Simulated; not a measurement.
Results of a calculation; reference values are marked as such.
At75+, 10 electrons, occupied as [Ne] (the NIST ground configuration).

Code: a radial shooting solver on a logarithmic mesh with Libxc functionals. Model: Dirac Kohn-Sham, LDA (Slater exchange, Perdew-Wang correlation), spin-unpolarised, spherical densities, point nucleus.

Energy parts (eV):
total: -411624.51
kinetic: 509214.67
electron-nucleus: -943111.26
Hartree: 26471.32
exchange-correlation: -4199.24

Orbitals (lengths in bohr, moments of r in powers of bohr; <r^-3> diverges for s and p1/2; r(max) is where P^2 peaks):
orbital  occ.  eigenvalue (eV)  <1/r>    r(max)       <r^4>  <r^-3>
1s1/2       2        -103108.5  107.4  0.009291   2.939e-07       -
2s1/2       2        -24295.25  27.15   0.05413  0.00003865       -
2p1/2       2        -23749.51  27.01   0.03925  0.00002233       -
2p3/2       4        -21058.85  21.14   0.04714  0.00003683   27590

The highest occupied level is 2p3/2 at -21059 eV. For comparison, the ionisation energy in NIST's Atomic Spectra Database is 21210 eV (theoretical). In exact Kohn-Sham theory the highest level is minus the ionisation energy, but local and semilocal functionals leave it too shallow, through self-interaction and a potential that decays too fast; potentials with the right tail come closer. The density falls to 0.001 e/bohr^3 at r = 0.28 bohr.

The calculation behind this took 0.03 s on one thread (processor not recorded).
